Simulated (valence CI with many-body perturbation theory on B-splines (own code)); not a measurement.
## Energy levels of Rn⁷³⁺

Level of theory: configuration interaction combined with many-body perturbation theory (CI+MBPT): three valence electrons over a frozen Dirac-Fock core [Ne], radial functions for each j: 11 s, 11 p, 9 d, 7 f, 5 g, 2 h, 1 i, with the one-electron correlation potential Σ1 (screened to all orders), the two-electron term Σ2, the three-electron term Σ3, Breit, model QED; selected single and double excitations, second order for the rest (own B-spline code, finite nucleus).

The last digits are not significant, and no measured levels were compared; by estimate large intervals hold to a few tenths of a per cent, small ones and those within an open d or f shell to about a per cent.

Levels 1 to 45 of 70, with energies above the lowest level, (3s^2 3p1/2) J=1/2. "Leading %" is the weight of the configuration and term that name the level; weights of strongly mixed levels are sums over their largest components and can fall short. In the jj column 3d3/2^4 stands for four electrons in 3d with j = 3/2. Lifetimes count E1, E2, E3, M1 and M2 decay at the calculated energies, and are blank where another channel may lead or the interval is too uncertain; long ones can be off by a factor of two.

```csv
No.,Configuration,Term,J,E (eV),Leading %,Leading jj,Lifetime
1,3s2 3p,2P°,1/2,0.0,100,3s^2 3p1/2 (100 %),
2,3s 3p2,4P,1/2,215.7,49,3s 3p1/2^2 (100 %),16.6 ps
3,3s2 3p,2P°,3/2,753.2,99,3s^2 3p3/2 (99 %),219 ps
4,3s 3p2,4P,3/2,930.6,87,3s 3p1/2 3p3/2 (99 %),16.3 ps
5,3s 3p2,2D,5/2,953.2,63,3s 3p1/2 3p3/2 (99 %),44.1 ps
6,3s 3p2,2D,3/2,975.9,43,3s 3p1/2 3p3/2 (75 %),425 fs
7,3s 3p2,2P,1/2,990.2,68,3s 3p1/2 3p3/2 (99 %),92.3 fs
8,3s2 3d,2D,3/2,1039.4,74,3s^2 3d3/2 (74 %),68.3 fs
9,3s 3p 3d,4F°,3/2,1181.1,49,3s 3p1/2 3d3/2 (74 %),2.96 ps
10,3s2 3d,2D,5/2,1190.2,98,3s^2 3d5/2 (98 %),1.65 ps
11,3s 3p 3d,4F°,3/2,1198.4,28,3p1/2^2 3p3/2 (56 %),629 fs
12,3s 3p 3d,4F°,5/2,1207.8,39,3s 3p1/2 3d3/2 (99 %),24.2 ps
13,3s 3p 3d,4D°,1/2,1241.1,54,3s 3p1/2 3d3/2 (100 %),118 fs
14,3s 3p 3d,4D°,3/2,1252.9,27,3s 3p1/2 3d3/2 (81 %),71.3 fs
15,3s 3p 3d,4P°,5/2,1372.0,38,3s 3p1/2 3d5/2 (100 %),1.72 ps
16,3s 3p 3d,4F°,7/2,1390.7,38,3s 3p1/2 3d5/2 (100 %),2.10 ps
17,3s 3p 3d,2F°,5/2,1402.7,50,3s 3p1/2 3d5/2 (99 %),1.86 ps
18,3s 3p 3d,2P°,3/2,1407.3,38,3s 3p1/2 3d5/2 (96 %),798 fs
19,3p2 3d,2D,3/2,1446.0,42,3p1/2^2 3d3/2 (99 %),4.62 ps
20,3p2 3d,2D,5/2,1630.0,35,3p1/2^2 3d5/2 (99 %),1.60 ps
21,3s 3p2,4P,5/2,1697.1,63,3s 3p3/2^2 (100 %),385 fs
22,3s 3p2,2S,1/2,1743.0,67,3s 3p3/2^2 (99 %),127 fs
23,3s 3p2,2P,3/2,1751.5,59,3s 3p3/2^2 (99 %),62.6 fs
24,3p3,2D°,5/2,1928.7,58,3p1/2 3p3/2^2 (58 %),241 fs
25,3p3,4S°,3/2,1937.4,48,3p1/2 3p3/2^2 (88 %),89.3 fs
26,3p3,2P°,1/2,1957.0,58,3p1/2 3p3/2^2 (58 %),115 fs
27,3s 3p 3d,4D°,3/2,1961.6,42,3s 3p3/2 3d3/2 (93 %),106 fs
28,3s 3p 3d,4P°,1/2,1964.7,55,3s 3p3/2 3d3/2 (76 %),144 fs
29,3s 3p 3d,2F°,7/2,1970.0,44,3s 3p3/2 3d3/2 (98 %),165 fs
30,3s 3p 3d,4D°,5/2,1970.3,30,3s 3p3/2 3d3/2 (71 %),81.6 fs
31,3s 3p 3d,2D°,3/2,2006.4,58,3s 3p3/2 3d3/2 (92 %),57.3 fs
32,3s 3p 3d,2F°,5/2,2019.6,61,3s 3p3/2 3d3/2 (87 %),49.2 fs
33,3s 3p 3d,2P°,1/2,2028.1,58,3s 3p3/2 3d3/2 (81 %),44.8 fs
34,3s 3p 3d,4F°,9/2,2100.5,100,3s 3p3/2 3d5/2 (100 %),507 ps
35,3s 3p 3d,2D°,5/2,2127.3,45,3s 3p3/2 3d5/2 (99 %),464 fs
36,3s 3p 3d,2F°,7/2,2136.7,48,3s 3p3/2 3d5/2 (98 %),879 fs
37,3s 3p 3d,2D°,3/2,2141.9,44,3s 3p3/2 3d5/2 (96 %),524 fs
38,3s 3p 3d,2F°,7/2,2161.4,70,3s 3p3/2 3d5/2 (100 %),104 fs
39,3p2 3d,2F,5/2,2165.7,47,3p1/2 3p3/2 3d3/2 (90 %),243 fs
40,3s 3p 3d,2P°,1/2,2170.9,83,3s 3p3/2 3d5/2 (97 %),711 fs
41,3p2 3d,4F,3/2,2176.0,41,3p1/2 3p3/2 3d3/2 (98 %),140 fs
42,3p2 3d,4D,1/2,2179.6,80,3p1/2 3p3/2 3d3/2 (100 %),123 fs
43,3s 3p 3d,2P°,3/2,2184.9,74,3s 3p3/2 3d5/2 (99 %),93.7 fs
44,3p2 3d,2G,7/2,2185.8,55,3p1/2 3p3/2 3d3/2 (98 %),146 fs
45,3s 3p 3d,2D°,5/2,2187.2,62,3s 3p3/2 3d5/2 (97 %),96.7 fs
```

The ionisation energy to 3s2 1S_0 of the next ion comes out as 9781.3 eV (NIST: 9780 ± 90 eV (theoretical)). All 70 levels together are meant to be complete up to 2498.8 eV.

The run behind this took 94 s of wall time on one thread of Arm Neoverse V1. The host was shared with other jobs.
